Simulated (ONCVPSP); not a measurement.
# Building the ONCV potential for Hf (Z = 72) (PBEsol, scalar-relativistic).

```json
{
 "Element": "hafnium (Hf)",
 "Generator": "ONCVPSP 4.0.1",
 "Type": "optimised norm-conserving Vanderbilt (ONCV)",
 "Functional": "PBEsol",
 "Relativity": "scalar-relativistic",
 "Frozen core": "[Kr] 4d10 4f14",
 "Valence charge": "12",
 "Reference configuration": "5s2 5p6 5d2 6s2",
 "Partial waves": "5s+6s: rc 2.15 bohr, ncon 3, nbas 8, qcut 4.7 1/bohr, 3 projectors, debl 0.8 Ha; 5p: rc 1.65 bohr, ncon 4, nbas 7, qcut 7.6 1/bohr, 2 projectors, debl 3.4 Ha; 5d: rc 1.85 bohr, ncon 4, nbas 8, qcut 6.2 1/bohr, 2 projectors, debl 3.1 Ha",
 "Local potential": "polynomial inside 1.35 bohr (lpopt 3, dvloc0 0 Ha)",
 "Core correction": "Teter function, fcfact 5.75, rcfact 1"
}
```

All-electron outer shells of the reference configuration (PBEsol, scalar-relativistic, ld1.x):

```csv
shell,level (eV),outermost node (bohr),outermost maximum (bohr)
5s,-67.04,0.55,1.01
5p,-35.59,0.60,1.16
4f,-16.86,–,0.45
6s,-5.13,1.37,2.89
5d,-2.71,0.67,1.69
```

What the tests gave:

| Property | Result |
| --- | --- |
| Cutoffs needed | 21 Ha and 25 Ha (the cutoffs (Ha) at which the residual kinetic energy of the hardest occupied pseudo-wave falls to 1 and 0.1 mHa per electron) |
| Ghost test | no bound ghost flagged; GHOST(+) flagged for s at 184.6 eV |
| Configuration tests | 1 of 4 tests not solved or not reliable |
| rms error of d²Exc/dni dnj | 8.50 mHa without and 3.34 mHa with the model core |

Generation and tests took about 5.5 s on one core of a shared server CPU.
